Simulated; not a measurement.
Reactions of `N#C[Si](F)(C#N)C#N`.

Computed with an electronic-structure code on PBE0-D4/def2-TZVP structures; ΔE is electronic, products minus reactants. CCSD(T)/CBS adds triple-zeta CCSD(T) − MP2 to the extrapolated MP2 energy (def2 sets, frozen cores). This one scheme is used for every species, atoms too. For atomizations the MP2-based limit and the directly extrapolated one differ by several kJ/mol either way, and by 10 to 25 for some Ge, Se and Sn compounds, so smaller differences from it don't rank the levels. DFT in def2-TZVPP. B3LYP here is the variant with VWN-RPA as its local correlation; programs differ in this. Open shells (•) are unrestricted, without spin–orbit coupling. Spin–orbit coupling would lower the free atoms: a little for C, F, Si. def2 core potentials past Kr. For Ge, Sn outer-core shells are correlated without core-valence functions, so the limit isn't a true one: a few kJ/mol of doubt a bond, and 10 to 20 or more in all where bonds break to atoms. Scalar relativity is left out up to krypton. One conformer a species, not always the lowest.

```json
{"reaction": "`N#C[Si](F)(C#N)C#N` + `N#[C][Ge]([F])([F])[Cl]` → `N#C[Si](C#N)(C#N)C#N` + `[F][Ge]([F])([F])[Cl]`", "B3LYP-D4 (kJ/mol)": "61", "CCSD/CBS(def2) (kJ/mol)": "65"}
{"reaction": "`N#C[Si](F)(C#N)C#N` + `FC(Cl)(Cl)Cl` → `N#C[Si](F)(F)C#N` + `N#CC(Cl)(Cl)Cl`", "B3LYP-D4 (kJ/mol)": "-140", "CCSD/CBS(def2) (kJ/mol)": "-147"}
{"reaction": "`N#C[Si](F)(C#N)C#N` + H₂ → `N#C[SiH](C#N)C#N` + H–F", "B3LYP-D4 (kJ/mol)": "108", "CCSD/CBS(def2) (kJ/mol)": "102"}
{"reaction": "`N#C[Si](F)(C#N)C#N` → 3 C• + F• + 3 N• + Si•", "B3LYP-D4 (kJ/mol)": "4158", "CCSD/CBS(def2) (kJ/mol)": "4017"}
{"reaction": "`N#C[Si](F)(C#N)C#N` + `[BH]1[CH2][GeH2]1` → `N#C[SiH](C#N)C#N` + `[F][GeH]1[BH][CH2]1`", "B3LYP-D4 (kJ/mol)": "53", "CCSD/CBS(def2) (kJ/mol)": "66"}
{"reaction": "`N#C[Si](F)(C#N)C#N` + HCl → `N#C[Si](Cl)(C#N)C#N` + H–F", "B3LYP-D4 (kJ/mol)": "43", "CCSD/CBS(def2) (kJ/mol)": "43"}
{"reaction": "`N#C[Si](F)(C#N)C#N` + `C#N` → `N#C[Si](C#N)(C#N)C#N` + H–F", "B3LYP-D4 (kJ/mol)": "121", "CCSD/CBS(def2) (kJ/mol)": "122"}
{"reaction": "`N#C[Si](F)(C#N)C#N` + `[CH3][Sn]([F])([F])[F]` → `N#C[Si](F)(F)C#N` + `[CH3][Sn]([F])([F])[C]#N`", "B3LYP-D4 (kJ/mol)": "-78", "CCSD/CBS(def2) (kJ/mol)": "-88"}
{"reaction": "`N#C[Si](F)(C#N)C#N` + CH₃OH → `CO[Si](C#N)(C#N)C#N` + H–F", "B3LYP-D4 (kJ/mol)": "13", "CCSD/CBS(def2) (kJ/mol)": "12"}
{"reaction": "`N#C[Si](F)(C#N)C#N` + H–F → `N#C[Si](F)(F)C#N` + `C#N`", "B3LYP-D4 (kJ/mol)": "-129", "CCSD/CBS(def2) (kJ/mol)": "-131"}
```

Give the CCSD(T)/CBS values in the same order. (Best estimate.)

The calculation gave: 63, -146, 103, 4147, 64, 40, 118, -85, 10, -127 kJ/mol.

Largest T1 diagnostic: 0.015, for `N#C[Si](C#N)(C#N)C#N`.

Wall times of runs on species here (2 to 12 atoms): PBE0-D4/def2-TZVPP single point (19 runs), 0.05 to 16 s each on 2 to 4 threads, plus one NVIDIA H100 GPU for 2 of the runs; B3LYP-D4/def2-TZVPP single point (19 runs), 0.1 to 17 s each on 2 to 4 threads, plus one NVIDIA H100 GPU for 2 of the runs; PBE0-D4/def2-TZVP relaxation (19 runs), 0.15 to 92 s each on 2 to 4 threads, plus one NVIDIA H100 GPU for 4 of the runs; CCSD(T)/def2-TZVPP single point (19 runs), 0.1 s to 4.4 min each on 2 to 4 threads, plus one NVIDIA H100 GPU for 4 of the runs; PBE0-D4/def2-TZVP vibrational analysis (19 runs), 0.15 s to 3.9 min each on 2 to 4 threads, plus one NVIDIA H100 GPU for 4 of the runs. They ran on various AMD EPYC, Arm Neoverse and Intel Xeon processors (where recorded). Some hosts and some GPUs were shared with other jobs. The program was a development build.
